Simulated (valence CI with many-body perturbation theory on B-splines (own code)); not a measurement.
**Rg79+: key properties**

Computed by valence CI with perturbative core correlation (CI+MBPT): four valence electrons over a frozen Dirac-Fock core [Ar] 3d10, radial functions for each j: 11 s, 11 p, 9 d, 7 f, 5 g, 2 h, 1 i, with the one-electron correlation potential Σ1 (screened to all orders), the two-electron term Σ2, the three-electron term Σ3, Breit, model QED; selected single and double excitations, second order for the rest (own B-spline code, finite nucleus).

The last digits are not significant, and no measured levels were compared; by estimate large intervals hold to a few tenths of a per cent, small ones and those within an open d or f shell to about a per cent. The start configuration was taken from a lighter ion of the sequence.

Levels are named by their leading jj configuration (3d3/2^4 stands for four electrons in 3d with j = 3/2), which in mixed levels can hold well under half, so a name can repeat and another be missing.

Rates and lifetimes use the calculated energies. Strong lines usually hold to 10 to 20 %, long lifetimes can be off by a factor of two.

(1) What is the ground level?

(2) How well does LS coupling describe the low levels?

(3) What is the ionisation energy?

(4) Where does the other parity begin?

(5) Name the longest-lived excited levels whose lifetime is computed, and their main decay.

(6) What are the static dipole polarisabilities of the lowest levels?

Results:

(1) (4s^2 4p1/2^2) J=0, composition 67 % 4s2 4p2 3P + 33 % 4s2 4p2 1S.

(2) Among the lowest 20 levels the leading LS term, summed over configurations, holds 54 % on average. For single configurations the figures are 53 % in LS and 99 % in jj coupling. Terms mix most in the J = 2 level at 1589.0 eV, where the leading one holds 26 %.

(3) 7441.4 eV.

(4) At (4s 4p1/2^2 4p3/2) J=2, 1105.1 eV.

(5) (4s^2 4p1/2 4p3/2) J=2 at 904.3 eV lives 972 ps, mostly by E2 to (4s^2 4p1/2^2) J=0; (4s^2 4p1/2 4p3/2) J=1 at 897.5 eV lives 259 ps, mostly by M1 to (4s^2 4p1/2^2) J=0.

(6) (4s^2 4p1/2^2) J=0 0.00208 bohr³, of which the core gives 0.000283.

Cost: the run behind this took 3.5 min (wall time) on one thread of Arm Neoverse V1. The host was shared with other jobs, which can slow a run.
